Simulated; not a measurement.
Question: Predict a relaxed structure of (HMg-mu-Me)2 (C₂H₈Mg₂), charge 0, singlet, at PBE0-D4/def2-SVP.

Answer: 
```
atom    x (Å)    y (Å)    z (Å)
 Mg1   0.9856   0.8575  -0.4174
  H2   2.1815   1.9714  -0.9020
  C3  -1.1266   1.3859   0.1553
 Mg4  -0.9830  -0.8564   0.4258
  H5  -2.1579  -1.9611   0.9777
  C6   1.1221  -1.3879  -0.1699
  H7  -0.8429   2.0962   0.9567
  H8  -2.1884   1.1599   0.3768
  H9  -1.1972   1.9983  -0.7659
 H10   1.3872  -1.8604   0.7964
 H11   2.1066  -1.1954  -0.6401
 H12   0.7130  -2.2080  -0.7932
```
Point group C2 (tolerance 0.1 Å). This is one stationary point.

Time and hardware: the PBE0-D4/def2-SVP relaxation behind this (12 atoms in its input) took 54 s of wall time on 4 threads of Intel Xeon at 2.5 GHz. The host was shared, so the time is rough. The program was a development build.
